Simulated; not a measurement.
```yaml
crystal:
  periodic: [false, false, false]
  atoms:
    - {symbol: In, position_ang: [2.438786, -1.156968, 0.484522]}
    - {symbol: In, position_ang: [0.631906, 1.141837, 2.799602]}
    - {symbol: In, position_ang: [-2.411072, 1.904805, 0.923859]}
    - {symbol: In, position_ang: [1.082829, -1.870289, -2.313958]}
    - {symbol: Sb, position_ang: [0.579637, 1.228978, -0.628201]}
    - {symbol: Sb, position_ang: [-1.542769, -0.137082, -1.903118]}
    - {symbol: Sb, position_ang: [-0.779317, -1.111281, 0.637295]}
basis:
  gaussian: {orbitals: def2-TZVP, initial_orbitals: start.molden}
total_charge: 1
magnetization: {spin_polarized: true, initial_magnetization: 2}
hamiltonian: {xc: {name: CAM-B3LYP}, dispersion: d4}
scf: {omitted_lower_state_checks: [starts]}
output: {orbitals: {seedname: orbitals}}
```

The file start.molden holds the orbitals of an earlier run on this structure, at another level or in another basis.

```sh
$ dft run in.yaml --threads 4 --pin off --events-out ev --progress --plain --max-ram 6963MiB
```

Q: Does this run fit into the memory that it is given?

A: No. It has 350 basis functions, and the program plans for 9 GiB where 7 GiB are given.

The CAM-B3LYP-D4/def2-TZVP single point behind this (7 atoms in its input) lasted 11 s of wall time on 4 threads of Arm Neoverse V1. The host was shared, so the time is rough. The program was a development build.
